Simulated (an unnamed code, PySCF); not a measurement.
This unnamed-code input computes a BLYP/def2-TZVPD energy:

Unnamed-code input:
```yaml
crystal:
  periodic: [false, false, false]
  atoms:
    - {symbol: C, position_ang: [-1.48612952, 0.22515758, 0.33021256]}
    - {symbol: C, position_ang: [-0.54091464, -0.98948741, 0.18312410]}
    - {symbol: C, position_ang: [0.70974864, -0.05032879, 0.19379081]}
    - {symbol: C, position_ang: [-0.34620454, 1.13416835, -0.17382777]}
    - {symbol: N, position_ang: [1.76495884, -0.41543867, -0.63463714]}
    - {symbol: H, position_ang: [-1.73302879, 0.42239304, 1.37809739]}
    - {symbol: H, position_ang: [-2.42270522, 0.21057874, -0.23751664]}
    - {symbol: H, position_ang: [-0.60874870, -1.43301497, -0.81417786]}
    - {symbol: H, position_ang: [-0.58987281, -1.78760055, 0.93251838]}
    - {symbol: H, position_ang: [0.95300413, 0.14405223, 1.27123106]}
    - {symbol: H, position_ang: [-0.22408537, 2.11994824, 0.29358299]}
    - {symbol: H, position_ang: [-0.35425218, 1.24003981, -1.26181390]}
    - {symbol: H, position_ang: [2.60597729, 0.07461581, -0.31925982]}
basis:
  gaussian:
    orbitals: def2-TZVPD
hamiltonian:
  xc: {name: BLYP}
total_charge: -1
output: {forces: true}
```

Problem. Write an input for the same energy in PySCF and say what it gives.

Solution. 
```python
from pyscf import gto, scf, dft

mol = gto.M(
    atom='''
    C    -1.48612952    0.22515758    0.33021256
    C    -0.54091464   -0.98948741    0.18312410
    C     0.70974864   -0.05032879    0.19379081
    C    -0.34620454    1.13416835   -0.17382777
    N     1.76495884   -0.41543867   -0.63463714
    H    -1.73302879    0.42239304    1.37809739
    H    -2.42270522    0.21057874   -0.23751664
    H    -0.60874870   -1.43301497   -0.81417786
    H    -0.58987281   -1.78760055    0.93251838
    H     0.95300413    0.14405223    1.27123106
    H    -0.22408537    2.11994824    0.29358299
    H    -0.35425218    1.24003981   -1.26181390
    H     2.60597729    0.07461581   -0.31925982
    ''',
    basis='def2-tzvpd',
    charge=-1,
    spin=0,
    verbose=4,
)

mf = dft.RKS(mol, xc='blyp').density_fit(auxbasis='def2-universal-jkfit')
mf.grids.level = 3
mf.conv_tol = 1e-9
mf.max_cycle = 100
mf.max_memory = 1500
mf.kernel()
if not mf.converged:
    mf = mf.newton()
    mf.kernel(mf.make_rdm1())
mf.analyze()
```
It gives -211.89671 Eh, and the unnamed code -211.89656 Eh, a difference of 0.15 mEh, from the treatment of integrals and grids.

It need not be the lowest isomer of its formula. Whether it binds its extra electron was not tested at this geometry.
